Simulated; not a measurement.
Starting geometry of a relaxation: Ge2H6Si2, drawn as [GeH3][Si]1=[SiH][GeH2]1.

```xyz
10

Ge     2.3264    -0.0408    -0.0195
Ge    -1.9870    -0.8899     0.0563
Si    -1.7388     1.3414    -0.0416
Si     0.0191     0.1214    -0.0054
H      2.9027     0.7058     1.2105
H      2.8795     0.5974    -1.3192
H      2.7378    -1.5341     0.0407
H     -2.3836    -1.4315     1.4535
H     -2.4086    -1.5487    -1.2819
H     -2.3476     2.6789    -0.0933
```
Charge 0, spin multiplicity 1.

Q: Describe the outcome of relaxing it with PBE0/def2-TZVP, restricted as run.

A: After 8 energy evaluations the energy has fallen by 33.67 kJ/mol and the intended bonds are there. The end point (Cs): first-order saddle, 44i cm⁻¹. The lowest imaginary mode moves mainly H6, H5, H7. The symmetry of the start probably held the run here.
Displaced along the imaginary mode, the structure relaxes by a further 0.98 kJ/mol and now the bonds are those of the previous point (now against before: another conformation, H–Ge–Si–Si torsions 0/108/120° against 60/108°). The end point (Cs): minimum.

Final geometry:
Distances (Å): Ge1–Si4 2.381, Ge1–H5 1.536, Ge1–H6 1.536, Ge1–H7 1.536, Ge2–Si3 2.343, Ge2–Si4 2.374, Ge2–H8 1.544, Ge2–H9 1.544, Si3–Si4 2.117, Si3–H10 1.489; angles (°): Si4–Ge1–H5 108.8, Si4–Ge1–H6 109.7, Si4–Ge1–H7 109.7, H5–Ge1–H6 109.8, H5–Ge1–H7 109.8, H6–Ge1–H7 109.1, Si3–Ge2–Si4 53.3, Si3–Ge2–H8 121.5, Si3–Ge2–H9 121.6, Si4–Ge2–H8 121.3, Si4–Ge2–H9 121.2, H8–Ge2–H9 108.7, Ge2–Si3–Si4 64.1, Ge2–Si3–H10 146.8, Si4–Si3–H10 149.2, Ge1–Si4–Ge2 148.1, Ge1–Si4–Si3 149.3, Ge2–Si4–Si3 62.6.

Another start of this set ends 118.5 kJ/mol lower at this level (bonds 1 Ge–Ge, 2 Ge–H, 4 Ge–Si, 4 H–Si; Cs). Bonds are judged by distance (1.2 times the sum of covalent radii, 1.32 for bridging hydrogen, 1.5 where pieces are held stiffly; atoms across a flat four-ring of two O, N, S or halogen bridges, and doubly bridged s-block atoms, are not joined).
